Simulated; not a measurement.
`Brc1ccsc1` + H₂ → `c1ccsc1` + HBr at 700 K and 1 bar (hydrogenolysis of a C–Br bond).

Isolated molecules relaxed with PBE0-D4/def2-TZVP; ΔE leaves out vibrations. CCSD(T)/CBS is the MP2 limit (def2-TZVPP, def2-QZVPP) plus CCSD(T) − MP2 in def2-TZVPP, frozen cores. This one scheme is used for every species. For Br outer-core shells are correlated without core-valence functions, which leaves a few kJ/mol of doubt a bond. Scalar relativity is left out up to krypton.

```csv
species,CCSD(T)/CBS energy (Eh),H − E (kJ/mol),S (J/(mol·K))
`Brc1ccsc1`,-3125.09364,216.5,427.3
H₂,-1.17544,46.8,155.3
`c1ccsc1`,-552.37872,233.0,366.7
HBr,-2573.91920,36.5,223.7
```

H − E and S are ideal-gas, rigid-rotor, harmonic terms from PBE0-D4/def2-TZVP. For small species the MP2-based limit differs from directly extrapolated CCSD(T) by up to some mEh (0.8 for H₂); such offsets cancel only in part. 1 Eh = 2625.50 kJ/mol, R = 8.31446 J/(mol·K).

Question: By hand: ΔE, ΔH, ΔS and ΔG.

Answer: ΔE = (-552.37872) + (-2573.91920) − (-3125.09364) − (-1.17544) = -0.02884 Eh = -75.7 kJ/mol. Δ(H − E) = 233.0 + 36.5 − 216.5 − 46.8 = 6.2, so ΔH = -69.5 kJ/mol. ΔS = 366.7 + 223.7 − 427.3 − 155.3 = 7.8 J/(mol·K). ΔG = -69.5 − 700 × (7.8)/1000 = -75.0 kJ/mol.

Question: By hand: the equilibrium constant, and the temperature at which ΔG would vanish if ΔH and ΔS stayed fixed.

Answer: log₁₀ K = −ΔG/(RT ln 10) = 5.6. ΔH and −TΔS have one sign here, so there is no such temperature.

The number of gas molecules stays the same, so ΔS is small and ΔH decides. A doubt of 5 kJ/mol in ΔE shifts log₁₀ K by 0.4 here. These are equilibria of isolated gas molecules and say nothing of rates. Largest T1 diagnostic: 0.013 (customary marks: 0.02 for closed shells, 0.045 for open ones).

Wall-clock times of runs on species here (2 to 9 atoms): PBE0-D4/def2-TZVPP single point (4 runs), 0.05 to 4.8 s each on 2 to 4 threads; PBE0-D4/def2-TZVP relaxation (4 runs), 0.15 to 46 s each on 2 to 4 threads; MP2/def2-QZVPP single point (2 runs), 15 to 37 s each on 4 threads; PBE0-D4/def2-TZVP vibrational analysis (4 runs), 0.15 s to 3.9 min each on 2 to 4 threads. They ran on various AMD EPYC and Arm Neoverse processors (where recorded). Some hosts were shared, so the times are rough. The program was a development build.
